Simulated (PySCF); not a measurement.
Bonds: Ru1-Br2 2.547 Å, Ru1-C3 1.904 Å, Ru1-Br5 2.546 Å, Ru1-C6 1.905 Å, Ru1-C8 1.964 Å, Ru1-C10 1.962 Å, C3-O4 1.136 Å, C6-O7 1.136 Å, C8-O9 1.129 Å, C10-O11 1.130 Å.

Geometry: PBE0-D3(BJ)/def2-SVP; GIAO absolute shieldings from PySCF, gas phase, scalar relativity only through the core potential, averaged over equivalent atoms.

At PBE0/pcSseg-1 (def2-TZVP on Ru) (258 basis functions, 100 s wall time on 1 thread of an Arm Neoverse V1, shared host):
| atoms | σ (ppm) |
| --- | --- |
| Br2/Br5 | 3163.9 |
| C8/C10 | -23.6 |
| C3/C6 | -20.7 |
| O9/O11 | -94.1 |
| O4/O7 | -74.6 |

What do these become at wB97X-D/pcSseg-1 (def2-TZVP on Ru)?

Answers


```tsv
atoms	σ at wB97X-D/pcSseg-1 (def2-TZVP on Ru)	change
Br2/Br5	3269.1	+105.2
C8/C10	-25.5	-1.9
C3/C6	-25.6	-4.9
O9/O11	-96.6	-2.5
O4/O7	-82.5	-7.9
```

The largest change is at Br2/Br5 (bromine bonded to Ru). Cost: 258 basis functions, 110 s wall time on 1 thread of an Arm Neoverse V1, shared host.

Ru is described by an effective core potential, so it has no shielding of its own here; spin–orbit effects on the atoms bonded to it, which can be large, are absent, and the values of these neighbours are rough. Relativistic effects, spin–orbit coupling among them, are left out; they matter for Br and for the light atoms bonded to it.
